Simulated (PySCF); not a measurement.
PySCF input (M06-2X/def2-TZVPD):

```python
from pyscf import gto, scf, dft

mol = gto.M(
    atom='''
    H    -0.00000000   -0.00000000   -2.22228430
    C    -0.00000000   -0.00000000   -1.14137802
    C     0.00000000    0.00000000    0.08705893
    C     0.00000000    0.00000000    1.42469980
    ''',
    basis='def2-tzvpd',
    charge=0,
    spin=1,
    symmetry='C2v',
    verbose=4,
)

mf = dft.UKS(mol, xc='m062x').density_fit(auxbasis='def2-universal-jkfit')
mf.grids.level = 4
mf.conv_tol = 1e-9
mf.max_cycle = 100
mf.max_memory = 1500
mf.kernel()
if not mf.converged:
    mf = mf.newton()
    mf.kernel(mf.make_rdm1())
mf.analyze()
```

Output:

```
PySCF version 2.14.0

[INPUT] verbose = 4
[INPUT] num. atoms = 4
[INPUT] num. electrons = 19
[INPUT] charge = 0
[INPUT] spin (= nelec alpha-beta = 2S) = 1
[INPUT] symmetry C2v subgroup None
[INPUT] Mole.unit = angstrom
[INPUT] Symbol           X                Y                Z      unit          X                Y                Z       unit  Magmom
[INPUT]  1 H      0.000000000000   0.000000000000  -2.222284300000 AA    0.000000000000   0.000000000000  -4.199508697921 Bohr   0.0
[INPUT]  2 C      0.000000000000   0.000000000000  -1.141378020000 AA    0.000000000000   0.000000000000  -2.156891862398 Bohr   0.0
[INPUT]  3 C      0.000000000000   0.000000000000   0.087058930000 AA    0.000000000000   0.000000000000   0.164517534398 Bohr   0.0
[INPUT]  4 C      0.000000000000   0.000000000000   1.424699800000 AA    0.000000000000   0.000000000000   2.692292431723 Bohr   0.0

nuclear repulsion = 42.3564092248973
point group symmetry = Coov, use subgroup C2v
symmetry origin: [ 0.00000000e+00  0.00000000e+00 -3.97837085e-09]
symmetry axis x: [1. 0. 0.]
symmetry axis y: [0. 1. 0.]
symmetry axis z: [0. 0. 1.]
num. orbitals of irrep A1 = 56
num. orbitals of irrep A2 = 12
num. orbitals of irrep B1 = 26
num. orbitals of irrep B2 = 26
number of shells = 44
number of NR pGTOs = 167
number of NR cGTOs = 120
basis = def2-tzvpd
ecp = {}

******** <class 'pyscf.df.df_jk.DFSymAdaptedUKS'> ********
method = DFSymAdaptedUKS
initial guess = minao
damping factor = 0
level_shift factor = 0
DIIS = <class 'pyscf.scf.diis.CDIIS'>
diis_start_cycle = 1
diis_space = 8
diis_damp = 0
SCF conv_tol = 1e-09
SCF conv_tol_grad = None
SCF max_cycles = 100
direct_scf = False
number electrons alpha = 10  beta = 9
XC library pyscf.dft.libxc version 7.1.2
    S. Lehtola, C. Steigemann, M. J. T. Oliveira, and M. A. L. Marques,  SoftwareX 7, 1–5 (2018)
XC functionals = m062x
    Y. Zhao and D. G. Truhlar,  Theor. Chem. Acc. 120, 215 (2008)
    Y. Zhao and D. G. Truhlar,  Theor. Chem. Acc. 120, 215 (2008)
radial grids:
    Treutler-Ahlrichs [JCP 102, 346 (1995); DOI:10.1063/1.469408] (M4) radial grids

becke partition: Becke, JCP 88, 2547 (1988); DOI:10.1063/1.454033
pruning grids: <function nwchem_prune>
grids dens level: 4
symmetrized grids: C2v
atomic radii adjust function: <function treutler_atomic_radii_adjust>
small_rho_cutoff = 0
Freeze 0 electrons in irreps []
[...]
beta  HOMO (A1) = -0.366099929538819  LUMO (B2) = -0.0957558994522871
  HOMO = -0.280495050059  LUMO = -0.115615757149  gap/eV = 4.48659
Extra cycle  E= -114.663284551526  delta_E= -1.15e-11  |g|= 6.42e-06  |ddm|= 2.38e-05
converged SCF energy = -114.663284551526  <S^2> = 0.76669215  2S+1 = 2.0166231
**** SCF Summaries ****
Total Energy =                        -114.663284551526175
Nuclear Repulsion Energy =              42.356409224897341
One-electron Energy =                 -236.510074126838674
Two-electron Energy =                   79.490380350415165
Two-electron Coulomb Energy =           95.876146156868373
DFT Exchange-Correlation Energy =      -16.385765806453207
HOMO-LUMO gap [eV] =                     4.486594086081286
Wave-function symmetry = B1
alpha occupancy for each irrep:     A1   A2   B1   B2
                                     7    0    2    1
beta  occupancy for each irrep:     A1   A2   B1   B2
                                     7    0    1    1
**** MO energy ****
alpha MO #1 (A1 #1), energy= -10.6216213669221 occ= 1
alpha MO #2 (A1 #2), energy= -10.6196930851209 occ= 1
alpha MO #3 (A1 #3), energy= -10.5711161672696 occ= 1
alpha MO #4 (A1 #4), energy= -0.923662380319698 occ= 1
alpha MO #5 (A1 #5), energy= -0.797144271920168 occ= 1
alpha MO #6 (A1 #6), energy= -0.641419968719187 occ= 1
alpha MO #7 (B1 #1), energy= -0.44618939038496 occ= 1
alpha MO #8 (B2 #1), energy= -0.421666244743142 occ= 1
alpha MO #9 (A1 #7), energy= -0.391039008779625 occ= 1
alpha MO #10 (B1 #2), energy= -0.280495050059335 occ= 1
alpha MO #11 (B2 #2), energy= -0.115615757149238 occ= 0
alpha MO #12 (A1 #8), energy= 0.0135260691772814 occ= 0
alpha MO #13 (A1 #9), energy= 0.0439423423501815 occ= 0
alpha MO #14 (A1 #10), energy= 0.0851802131425785 occ= 0
alpha MO #15 (B1 #3), energy= 0.0936228156211256 occ= 0
alpha MO #16 (B2 #3), energy= 0.103622930033525 occ= 0
alpha MO #17 (A1 #11), energy= 0.137399226889723 occ= 0
alpha MO #18 (B2 #4), energy= 0.157638291327691 occ= 0
alpha MO #19 (B1 #4), energy= 0.164412085087982 occ= 0
alpha MO #20 (A1 #12), energy= 0.190357312559335 occ= 0
alpha MO #21 (A2 #1), energy= 0.192596083170445 occ= 0
alpha MO #22 (A1 #13), energy= 0.21283487979856 occ= 0
alpha MO #23 (B2 #5), energy= 0.218158068502358 occ= 0
alpha MO #24 (B1 #5), energy= 0.218991354963198 occ= 0
alpha MO #25 (A1 #14), energy= 0.227482665293103 occ= 0
alpha MO #26 (B2 #6), energy= 0.26739893943452 occ= 0
alpha MO #27 (A1 #15), energy= 0.275173739953281 occ= 0
alpha MO #28 (B1 #6), energy= 0.275344045701957 occ= 0
alpha MO #29 (A1 #16), energy= 0.278821470609795 occ= 0
alpha MO #30 (A2 #2), energy= 0.280567085678384 occ= 0
alpha MO #31 (A1 #17), energy= 0.305000175889901 occ= 0
alpha MO #32 (B2 #7), energy= 0.336698011022087 occ= 0
alpha MO #33 (B1 #7), energy= 0.345524830118148 occ= 0
alpha MO #34 (A1 #18), energy= 0.387417731539532 occ= 0
alpha MO #35 (A2 #3), energy= 0.392123303999968 occ= 0
alpha MO #36 (A1 #19), energy= 0.394698018645033 occ= 0
alpha MO #37 (A1 #20), energy= 0.454590683482714 occ= 0
alpha MO #38 (B2 #8), energy= 0.48525885408071 occ= 0
alpha MO #39 (B1 #8), energy= 0.490644644871768 occ= 0
alpha MO #40 (B2 #9), energy= 0.547552631253098 occ= 0
alpha MO #41 (B1 #9), energy= 0.548042940377274 occ= 0
alpha MO #42 (A1 #21), energy= 0.557930021516878 occ= 0
alpha MO #43 (A1 #22), energy= 0.605608015659406 occ= 0
alpha MO #44 (A1 #23), energy= 0.641648651355396 occ= 0
alpha MO #45 (B2 #10), energy= 0.658031117084867 occ= 0
alpha MO #46 (B1 #10), energy= 0.667803009687394 occ= 0
alpha MO #47 (A1 #24), energy= 0.707792451856147 occ= 0
alpha MO #48 (A2 #4), energy= 0.75185802745518 occ= 0
alpha MO #49 (A1 #25), energy= 0.752087519962473 occ= 0
alpha MO #50 (A1 #26), energy= 0.799654157958106 occ= 0
alpha MO #51 (A2 #5), energy= 0.87798539099691 occ= 0
alpha MO #52 (A1 #27), energy= 0.878383818914852 occ= 0
alpha MO #53 (B2 #11), energy= 0.938150942487918 occ= 0
alpha MO #54 (B1 #11), energy= 0.94496447177918 occ= 0
alpha MO #55 (A1 #28), energy= 0.991918383333747 occ= 0
alpha MO #56 (B2 #12), energy= 1.08552307723311 occ= 0
alpha MO #57 (B1 #12), energy= 1.09149333973989 occ= 0
alpha MO #58 (A2 #6), energy= 1.12729261550413 occ= 0
alpha MO #59 (A1 #29), energy= 1.12739160730552 occ= 0
alpha MO #60 (A1 #30), energy= 1.3070623127659 occ= 0
alpha MO #61 (A1 #31), energy= 1.42126838483208 occ= 0
alpha MO #62 (B1 #13), energy= 1.47789890591407 occ= 0
alpha MO #63 (B2 #13), energy= 1.48412006615777 occ= 0
alpha MO #64 (B2 #14), energy= 1.53102642670385 occ= 0
alpha MO #65 (B1 #14), energy= 1.53324267167684 occ= 0
alpha MO #66 (A1 #32), energy= 1.54727122012496 occ= 0
alpha MO #67 (A1 #33), energy= 1.69493807310387 occ= 0
alpha MO #68 (A1 #34), energy= 1.78337209964203 occ= 0
alpha MO #69 (B1 #15), energy= 1.81930269895527 occ= 0
alpha MO #70 (B2 #15), energy= 1.82935858658255 occ= 0
alpha MO #71 (B2 #16), energy= 1.85906187698765 occ= 0
alpha MO #72 (A1 #35), energy= 1.86372671127676 occ= 0
alpha MO #73 (B1 #16), energy= 1.86636214448043 occ= 0
alpha MO #74 (A1 #36), energy= 1.9799441765748 occ= 0
alpha MO #75 (B2 #17), energy= 2.31022194339429 occ= 0
alpha MO #76 (B1 #17), energy= 2.31459534360915 occ= 0
alpha MO #77 (A1 #37), energy= 2.40193877710749 occ= 0
alpha MO #78 (A2 #7), energy= 2.40447546801854 occ= 0
alpha MO #79 (B1 #18), energy= 2.44925082858324 occ= 0
alpha MO #80 (B2 #18), energy= 2.4541237092197 occ= 0
alpha MO #81 (A1 #38), energy= 2.4574008271437 occ= 0
alpha MO #82 (B1 #19), energy= 2.65319864322789 occ= 0
alpha MO #83 (B2 #19), energy= 2.66564625343975 occ= 0
alpha MO #84 (A1 #39), energy= 2.73219507826424 occ= 0
alpha MO #85 (B1 #20), energy= 2.75709281957949 occ= 0
alpha MO #86 (B2 #20), energy= 2.7624474771014 occ= 0
alpha MO #87 (A1 #40), energy= 2.83239520509916 occ= 0
alpha MO #88 (A2 #8), energy= 2.83842623381378 occ= 0
alpha MO #89 (B1 #21), energy= 2.92122547353279 occ= 0
alpha MO #90 (B2 #21), energy= 2.9254255938761 occ= 0
alpha MO #91 (B1 #22), energy= 2.94622694521999 occ= 0
alpha MO #92 (B2 #22), energy= 2.95172370900967 occ= 0
alpha MO #93 (A1 #41), energy= 2.96351958522611 occ= 0
alpha MO #94 (A1 #42), energy= 3.03818580661745 occ= 0
alpha MO #95 (A1 #43), energy= 3.05499865260603 occ= 0
alpha MO #96 (A2 #9), energy= 3.05686053718978 occ= 0
alpha MO #97 (A1 #44), energy= 3.13294327688543 occ= 0
alpha MO #98 (A2 #10), energy= 3.14874344147385 occ= 0
alpha MO #99 (A1 #45), energy= 3.21816790247338 occ= 0
alpha MO #100 (A2 #11), energy= 3.22213827935002 occ= 0
alpha MO #101 (A1 #46), energy= 3.32866445017383 occ= 0
alpha MO #102 (B1 #23), energy= 3.34069665257041 occ= 0
[...]
```

This state (charge 0, doublet) is run at the relaxed geometry of the species with charge 1 and multiplicity 1.
